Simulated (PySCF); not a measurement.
**Calculated NMR data**

Calculated, not measured (PySCF): σ from GIAO-PBE0/pcSseg-1, geometry from GFN2-xTB. In vacuum, one computed conformer, relativity neglected, one averaged value for each set of equivalent atoms.

Referencing at the same level of theory: $^{1}$H, $^{13}$C against TMS. Where no couplings were computed, multiplicities follow the n + 1 count of equivalent neighbours, and m marks all less simple cases (inequivalent or close neighbours, rings, F or P nearby). Acid and N–H amide carbonyl carbons lie up to 10 ppm further downfield in solution (hydrogen bonding). Shifts are as computed. Against solution values, carbons near 30 ppm lie about +3 ppm off and those near 130 ppm about +5 ppm. Of 1211 compounds with measured shifts, 218 miss one by over three times the rms of a fit or turn the order of signals round; such compounds aren't used in these exercises. OH and NH positions are gas-phase values without hydrogen bonding to other molecules.

**1.** SMILES C(=C)O/C=C/NC(C)=O, C6H9NO2. $^{1}$H NMR (600 MHz, computed): δ 7.31 (m, 1H), 6.40 (m, 1H), 6.40 (d, 1H), 5.51 (br, 1H), 4.79 (m, 1H), 4.37 (m, 1H), 1.93 (s, 3H). $^{13}$C{$^{1}$H} NMR (computed): δ 165.5, 157.6, 137.5, 116.5, 95.9, 24.3.

**2.** SMILES Cc1cnn(C)c1C1CC1, C8H12N2. $^{1}$H NMR (600 MHz, computed): δ 7.18 (s, 1H), 3.95 (s, 3H), 2.22 (s, 3H), 1.74 (m, 1H), 0.89 (m, 2H), 0.56 (m, 2H). $^{13}$C{$^{1}$H} NMR (computed): δ 142.4, 141.4, 120.6, 38.4, 11.6, 8.5, 7.2.

**3.** SMILES N(/N=C(\C=C)C)=C(/C)C=C, C8H12N2. $^{1}$H NMR (600 MHz, computed): δ 6.78 (m, 1H), 6.35 (m, 1H), 5.67 (m, 1H), 5.61 (m, 1H), 5.59 (m, 1H), 5.53 (m, 1H), 2.20 (s, 3H), 1.78 (s, 3H). $^{13}$C{$^{1}$H} NMR (computed): δ 147.4, 135.5, 135.0, 131.4, 125.2, 120.6, 21.6, 12.5.

Timing: 3 timed runs behind this (PBE0/pcSseg-1 NMR shielding; inputs of 18 to 22 atoms) took 27 to 51 s of wall time each, on one thread of AMD EPYC 9R45 or Intel Xeon Platinum 8488C (where recorded). Some hosts were shared with other jobs, which can slow a run.
